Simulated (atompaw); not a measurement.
## Plane-wave convergence, PAW (atompaw) potential for Lu (Z = 71)

* Element: lutetium
* Generator: atompaw 4.2.0.5
* Type: PAW
* Functional: PBE
* Relativity: non-relativistic
* Frozen core: [Kr]
* Valence charge: 35
* Reference configuration: 4d10 4f14 5s2 5p6 5d0 6s0 6p0 (charge +3)
* Partial waves: 5s (bound): rc 1.95 bohr; 6s (bound, empty): rc 2.70 bohr; 5p (bound): rc 2.15 bohr; 6p (bound, empty): rc 2.70 bohr; 4d (bound): rc 0.85 bohr; 5d (bound, empty): rc 2.70 bohr; 4f (bound): rc 1.30 bohr; 4f channel at -1.3 Ry: rc 1.30 bohr
* Local potential: vpsmatchnc scheme with l = 4 at 0 Ry, radius 2.40 bohr
* Core correction: smooth core density matched at 1.80 bohr
* Augmentation charge: sinc compensation charge, radius 2.35 bohr; PAW radius 2.70 bohr; waves and projectors: custom rrkj vanderbiltortho

The pseudo-atom Hamiltonian at the reference potential is diagonalised in spherical Bessel functions j_l(qr) that vanish at 20 bohr, with q² up to the cutoff. All-electron valence levels (Ry): 5s -5.6470, 6s -1.6728, 5p -4.1013, 6p -1.3058, 4d -16.1678, 5d -1.8986, 4f -3.0463.

Problem. How do the lowest levels (Ry) of each channel move with the cutoff, and are there ghosts?

Solution.

```json
{"cutoff (Ry)": "8", "s #1": "-5.5579", "s #2": "-1.6723", "s #3": "-0.7745", "p #1": "-3.5441", "p #2": "-1.3050", "p #3": "-0.6460", "d #1": "-1.8765", "d #2": "-1.3032", "f #1": "-0.6805", "f #2": "-0.4134", "Σ f·Δε (mRy)": "179556.0"}
{"cutoff (Ry)": "18", "s #1": "-5.6467", "s #2": "-1.6728", "s #3": "-0.7768", "p #1": "-4.1006", "p #2": "-1.3058", "p #3": "-0.6464", "d #1": "-1.8983", "d #2": "-1.8727", "f #1": "-0.9982", "f #2": "-0.5415", "Σ f·Δε (mRy)": "171372.9"}
{"cutoff (Ry)": "35", "s #1": "-5.6470", "s #2": "-1.6728", "s #3": "-0.7800", "p #1": "-4.1012", "p #2": "-1.3058", "p #3": "-0.6471", "d #1": "-2.5365", "d #2": "-1.8986", "f #1": "-2.6676", "f #2": "-0.6410", "Σ f·Δε (mRy)": "141615.1"}
{"cutoff (Ry)": "55", "s #1": "-5.6470", "s #2": "-1.6728", "s #3": "-0.7805", "p #1": "-4.1013", "p #2": "-1.3058", "p #3": "-0.6471", "d #1": "-10.1910", "d #2": "-1.8986", "f #1": "-3.0010", "f #2": "-0.6498", "Σ f·Δε (mRy)": "60403.1"}
{"cutoff (Ry)": "90", "s #1": "-5.6470", "s #2": "-1.6728", "s #3": "-0.7805", "p #1": "-4.1013", "p #2": "-1.3058", "p #3": "-0.6471", "d #1": "-15.4114", "d #2": "-1.8986", "f #1": "-3.0453", "f #2": "-0.6558", "Σ f·Δε (mRy)": "7578.8"}
{"cutoff (Ry)": "140", "s #1": "-5.6470", "s #2": "-1.6728", "s #3": "-0.7805", "p #1": "-4.1013", "p #2": "-1.3058", "p #3": "-0.6471", "d #1": "-16.1554", "d #2": "-1.8986", "f #1": "-3.0462", "f #2": "-0.6604", "Σ f·Δε (mRy)": "125.8"}
{"cutoff (Ry)": "230", "s #1": "-5.6470", "s #2": "-1.6728", "s #3": "-0.7805", "p #1": "-4.1013", "p #2": "-1.3058", "p #3": "-0.6471", "d #1": "-16.1665", "d #2": "-1.8986", "f #1": "-3.0463", "f #2": "-0.6606", "Σ f·Δε (mRy)": "12.9"}
{"cutoff (Ry)": "400", "s #1": "-5.6470", "s #2": "-1.6728", "s #3": "-0.7805", "p #1": "-4.1013", "p #2": "-1.3058", "p #3": "-0.6471", "d #1": "-16.1677", "d #2": "-1.8986", "f #1": "-3.0464", "f #2": "-0.6607", "Σ f·Δε (mRy)": "0.0"}
```

Result: no extra level below or beside the all-electron valence levels (s, p, d, f tested); 10 mRy is reached at 260 Ry and 1 mRy at over 300 Ry.

The atompaw run behind this took 1.8 s (wall time) on one thread (processor not recorded).
